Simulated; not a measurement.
One start relaxed at several levels (unnamed code in def2-TZVP with def2 ECPs; correlated levels with the program's default frozen cores; the program runs unrestricted): RhN, multiplicity 7.

```xyz
2

Rh     0.0065    -0.0072    -1.0953
N     -0.0065     0.0072     1.0953
```
Charge 0, spin multiplicity 7.

MP2 started from a stationary point reached with r2SCANh/def2-TZVP with def2 ECPs. Bonds are judged by distance (1.2 times the sum of covalent radii, 1.32 for bridging hydrogen, 1.5 where pieces are held stiffly; atoms across a flat four-ring of two O, N, S or halogen bridges, and doubly bridged s-block atoms, are not joined).

The multiplicity alone is fixed; the levels may sit in different spatial states.

```json
[
 {"level": "r2SCANh", "first stationary point": "minimum", "lowering from it (kcal/mol)": "0.0", "final structure": "same bonds", "point group": "C∞v", "lowest mode (cm⁻¹)": "300", "rough cost (core-s, shared machine)": "100"},
 {"level": "CAM-B3LYP", "first stationary point": "minimum", "lowering from it (kcal/mol)": "0.0", "final structure": "same bonds", "point group": "C∞v", "lowest mode (cm⁻¹)": "261", "rough cost (core-s, shared machine)": "70"},
 {"level": "MP2", "first stationary point": "shallow minimum of a very loose contact (lowest mode 15 cm⁻¹)", "lowering from it (kcal/mol)": "0.0", "final structure": "separated Rh + N (closest contact Rh···N 4.7 Å)", "point group": "C∞v", "lowest mode (cm⁻¹)": "15", "rough cost (core-s, shared machine)": "100 (from a pre-relaxed start)"}
]
```

Spin–orbit coupling is left out, which matters for heavy atoms.
r2SCANh: At this level the state lies 67.1 kcal/mol above the end found at multiplicity 3.
r2SCANh: At the end point <S²> = 12.02.
CAM-B3LYP: At this level the state lies 71.2 kcal/mol above the end found at multiplicity 3.
CAM-B3LYP: At the end point <S²> = 12.01.
MP2: At this level the state lies 69.9 kcal/mol above the end found at multiplicity 1.
MP2: At the end point <S²> of the reference = 12.01.
MP2: Which piece holds the spin is not read from the run.
MP2: Distances between the pieces and their soft modes are only loosely converged.
